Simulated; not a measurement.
Problem. Name a neutral molecule of C, O, Si and H with HOMO energy (ωB97M-V/def2-TZVPP) between -9.70 and -9.40 eV and HOMO–LUMO gap (ωB97M-V/def2-TZVPP) between 10.60 and 10.90 eV (PBE0-D4/def2-TZVP geometry).

Solution. `C=C[SiH2][SiH2]O` (-9.56 eV, 10.77 eV); `C[SiH](O)[SiH2]O` (-9.65 eV, 10.72 eV); `CO[SiH](O)[SiH2]O` (-9.52 eV, 10.71 eV). Other molecules can fit too; these were computed, each in one conformer that needn't be the lowest.

Wall-clock times of runs on species here: PBE0-D4/def2-TZVP relaxation (3 runs), 30 to 71 s each. They ran on 2 to 4 threads of various AMD EPYC, Arm Neoverse and Intel Xeon processors, plus one NVIDIA H100 GPU for one of the runs. Shared hosts and GPUs; development build.
